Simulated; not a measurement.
The nuclear charge of the dubnium ion Db2+ is varied continuously with 103 electrons held in [Rn] 5f14 6d2 7s1. All-electron calculation, Dirac Kohn-Sham, LDA (Slater exchange, Perdew-Wang correlation), spin-unpolarised, spherical densities, point nucleus; open shells fill j = l - 1/2 first. Program: a radial shooting solver on a logarithmic mesh with Libxc functionals. By the Hellmann-Feynman theorem dE/dZ = E(electron-nucleus)/Z, the electronic potential at the nucleus.

\begin{tabular}{lrrrrr}
Z & E (hartree) & E(electron-nucleus)/Z (hartree) & HOMO & e(HOMO) (eV) & <r> HOMO (bohr) \\ \hline
104 & -38759.7827 & -1002.83 & 6d3/2 & -9.266 & 2.427 \\
104.5 & -39263.7301 & -1012.98 & 6d3/2 & -14.186 & 2.240 \\
105 & -39772.7888 & -1023.27 & 6d3/2 & -19.610 & 2.101 \\
105.5 & -40287.0245 & -1033.69 & 6d3/2 & -25.472 & 1.991 \\
106 & -40806.5072 & -1044.26 & 7s1/2 & -31.064 & 2.521 \\
\end{tabular}

The central difference of E at Z = 105 is -1023.294 hartree, to compare with the third column; the second derivative is -20.7 hartree.

Timing: 5 timed runs behind this took 0.22 s of wall time each, on one thread (processor not recorded).
